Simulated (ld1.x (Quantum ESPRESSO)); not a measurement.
**Before and after: TM potential for Cm**

ld1.x (Quantum ESPRESSO) 7.5 input, shortened:

```
&input
   title='Cm', zed=96., rel=1, dft='PZ', iswitch=3,
   config='[Rn] 5f7 6d1 7s2 7p0'
 /
 &inputp
   pseudotype=2, tm=.true., lloc=-2, rcloc=2.55,
   nlcc=.true.
 /
3
7S  1  0   2.00   0.00  3.45  3.45  0.0
7P  2  1   0.00   0.00  3.75  3.75  0.0
6D  3  2   1.00   0.00  2.30  2.30  0.0
 &test
   configts(1)='6d1 7s2 7p0'
 /
```

Change: local potential the s channel.

Cutoffs: the cutoffs (Ry, on a coarse ladder) from which the occupation-weighted sum of valence levels, in a spherical-Bessel basis at the reference potential, stays within 10 and 1 mRy of its value at 400 Ry; they do not see the model core or the augmentation charge, which bear on the density cutoff. Errors are all-electron minus pseudo energies relative to the spin-unpolarised reference configuration. Spin-polarised tests are left out, since the open f shell is frozen unpolarised in the core.

Question: Predict the effect on cutoff, ghosts and configuration errors.

Answer: The potential gets neither clearly harder nor softer (10 Ry and 15 Ry → 10 Ry and 15 Ry); the bound ghost in s disappears; of the 7 tests that both files solve, the error grows in 5 and shrinks in 0 by more than 15 % and 0.3 meV (median size 17.4 → 28.9 meV); the range in which the s phases agree widens (upper end -0.1 → 1.1); the range in which the d phases agree narrows (upper end 4.4 → 0.9). In the separable form a ghost depends on how the local part lies against the semilocal potential of the channel, so the choice of the local part can create or remove one.

```csv
quantity,base,changed
"cutoff, loose",10 Ry,10 Ry
"cutoff, tight",15 Ry,15 Ry
bound ghosts,s,none
"error for 6d1 7s1 7p0, meV [ΔE 7.39 eV]",-8.7,-19
"error for 6d1 7s0 7p0, meV [ΔE 20.53 eV]",-117,-123
"error for 6d1 7s1.5 7p0, meV [ΔE 3.01 eV]",-2.3,-4.4
"error for 6d2 7s0 7p0, meV [ΔE 9.58 eV]",-29,-29
"error for 6d0 7s2 7p0, meV [ΔE 5.42 eV]",+31,-67
"error for 6d1 7s0 7p1, meV [ΔE 12.00 eV]",-3.3,-53
"error for 6d2 7s1 7p0, meV [ΔE 2.60 eV]",-17,-21
s: phases at 4.07 bohr within 0.05 rad from the reference energy up to (Ry; the scan ends near 5),-0.1,1.1
p: phases at 4.07 bohr within 0.05 rad from the reference energy up to (Ry; the scan ends near 5),0.1,1.0
d: phases at 4.07 bohr within 0.05 rad from the reference energy up to (Ry; the scan ends near 5),4.4,0.9
```

 A true bound ghost makes a file unfit for plane-wave use even where its test errors are small: the radial tests pick states by their node count and pass the ghost by.

Time and hardware: of two timed runs behind this, the shorter took 3 s of wall time and the longer 3.1 s, on one thread (processor not recorded).
